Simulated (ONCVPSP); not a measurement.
Pseudopotential generation for neptunium (Np): ONCV, LDA (Perdew-Wang 92), scalar-relativistic.

ONCVPSP 4.0.1 input, shortened (lines: element, Z, core and valence counts, functional; n l f; lmax; l rc ep ncon nbas qcut; lloc lpopt rc5 dvloc0; l nproj debl; icmod fcfact rcfact), LDA (Perdew-Wang 92), scalar-relativistic:

```
  Np 93.00   13    6  -001012      upf
    1    0    2.00
    2    0    2.00
    2    1    6.00
    3    0    2.00
    3    1    6.00
    3    2   10.00
    4    0    2.00
    4    1    6.00
    4    2   10.00
    4    3   14.00
    5    0    2.00
    5    1    6.00
    5    2   10.00
    5    3    4.00
    6    0    2.00
    6    1    6.00
    6    2    1.00
    7    0    1.50
    7    1    0.50
    3
    0    2.30    0.00    4    7    4.20
    1    3.50    0.00    4    7    3.10
    2    2.85    0.00    4    8    3.10
    3    1.10    0.00    4    8   10.70
    3    5    1.10    0.00
    0    2    0.50
    1    2    3.80
    2    2    3.90
    3    0    0.50
    2    0.50    0.75
```

All-electron outer shells of the reference configuration (LDA (PZ), scalar-relativistic, ld1.x):

| shell | level (eV) | outermost node (bohr) | outermost maximum (bohr) |
| --- | --- | --- | --- |
| 5p | -218.05 | 0.40 | 0.69 |
| 5d | -105.41 | 0.42 | 0.78 |
| 6s | -50.93 | 0.76 | 1.31 |
| 6p | -24.87 | 0.87 | 1.58 |
| 5f | -5.14 | 0.43 | 1.02 |
| 7s | -4.96 | 1.71 | 3.34 |
| 6d | -3.00 | 1.05 | 2.35 |
| 7p | -1.58 | 2.16 | 4.85 |

(1) Estimate the cutoffs (Ha) at which the residual kinetic energy of the hardest occupied pseudo-wave falls to 1 and 0.1 mHa per electron.

(2) What does a ghost test show?

(3) Which valence shell sets the plane-wave cutoff?

(4) Tests: 5f4 6s2 6p6 6d1 7s2 7p0; 5f4 6s2 6p6 6d1 7s1 7p0; 5f4 6s2 6p6 6d1 7s0 7p0; 5f5 6s2 6p6 6d1 7s0 7p0. Which has the largest error in its energy relative to the reference configuration, and how large is it?

## Answers

(1) 60 Ha and 199 Ha.

(2) Ghosts flagged at negative energy: s at -138.2 eV, p at -1261.9 eV; GHOST(+) flagged for d at 86.9 eV. A true bound ghost makes a file unfit for plane-wave use.

(3) 5f: 60 Ha for 1 mHa per electron, against 8 Ha for 6s.

(4) 5f5 6s2 6p6 6d1 7s0 7p0, with -33 meV (all-electron minus pseudo) on +5.95 eV.

Timing: the ONCVPSP run behind this took 8 s (wall time) on one thread (processor not recorded).
